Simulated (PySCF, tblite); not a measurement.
Isomers of C6H10NO (doublet state). Level: GFN2-xTB in tblite, geometry and Hessian alike; calculated harmonic values, unscaled, isolated species. This tight-binding method is rough: wavenumbers can miss measured ones by several per cent, in bad cases by 10 to 20. One conformer each. Open shells enter through the occupations alone, without spin polarisation, and single modes of such species can be off by tens of per cent.

Electronic energies: B3LYP/pcH-1 single points on the GFN2-xTB geometries (PySCF, gas phase).

| SMILES | electronic energy, lowest = 0 (kcal/mol) |
| --- | --- |
| C=CC(=O)N(C)[CH]C | 7.4 |
| [H]/[C]=C\CC(=O)N(C)C | 30.2 |
| CC[C]1C=NO[C@H]1C | 24.9 |
| C=[C]CC(=O)N(C)C | 25.5 |
| CC1C[C](C(N)=O)C1 | 0.0 |
| [CH2]N(CC)C(=O)C=C | 6.9 |
| CCC1=C(C)ON[CH]1 | 36.2 |

How do GFN2-xTB zero-point energies change the relative energies?

```tsv
SMILES	ZPE (kcal/mol)	of it from modes above 1550 cm⁻¹	electronic (kcal/mol)	with ZPE, lowest = 0 (kcal/mol)	lowest mode (cm⁻¹)	rings
CC1C[C](C(N)=O)C1	93.1	46.5	0.0	0.0	43	1
[CH2]N(CC)C(=O)C=C	91.8	48.7	6.9	5.6	57	0
C=CC(=O)N(C)[CH]C	91.5	48.2	7.4	5.8	76	0
CC[C]1C=NO[C@H]1C	93.8	43.1	24.9	25.5	31	1
C=[C]CC(=O)N(C)C	91.2	47.6	25.5	23.5	64	0
[H]/[C]=C\CC(=O)N(C)C	91.5	48.0	30.2	28.5	62	0
CCC1=C(C)ON[CH]1	93.1	45.8	36.2	36.1	41	1
```

The zero-point energies span 2.6 kcal/mol, from `C=[C]CC(=O)N(C)C` to `CC[C]1C=NO[C@H]1C`. The lowest isomer stays, but the order above it changes.

And how do the electronic energies of GFN2-xTB itself compare?

`CC1C[C](C(N)=O)C1` 0.0; `[CH2]N(CC)C(=O)C=C` 11.0; `C=CC(=O)N(C)[CH]C` 8.7; `CC[C]1C=NO[C@H]1C` 11.5; `C=[C]CC(=O)N(C)C` 26.5; `[H]/[C]=C\CC(=O)N(C)C` 33.1; `CCC1=C(C)ON[CH]1` 19.2 kcal/mol, lowest = 0. Against the energies above, taken from the same isomer `CC1C[C](C(N)=O)C1`, the largest difference is 17.0 kcal/mol.

What do entropy and thermal enthalpy add at 298.15 K and 1 bar (rigid rotor, harmonic oscillator, one conformer each)?

```
               SMILES  point group  symmetry number  S (cal/(mol K))  H − H(0) (kcal/mol)  ZPE + H − H(0) − TS (kcal/mol)
    CC1C[C](C(N)=O)C1           C1                1             93.7                 6.23                            71.4
   [CH2]N(CC)C(=O)C=C           C1                1             96.3                 6.59                            69.7
    C=CC(=O)N(C)[CH]C           C1                1             97.0                 6.73                            69.3
    CC[C]1C=NO[C@H]1C           C1                1             92.7                 5.98                            72.1
     C=[C]CC(=O)N(C)C           C1                1             98.8                 6.92                            68.7
[H]/[C]=C\CC(=O)N(C)C           C1                1             98.2                 6.83                            69.1
     CCC1=C(C)ON[CH]1           C1                1             95.1                 6.31                            71.0
```

S holds R ln(2S + 1) for the spin.

Wall-clock times with 18 atoms in the input: PySCF (7 runs), 76 s to 2.2 min each. They ran on one thread of various Arm Neoverse and Intel Xeon processors. Each time covers all that its run computed. The hosts were shared, so the times are rough.
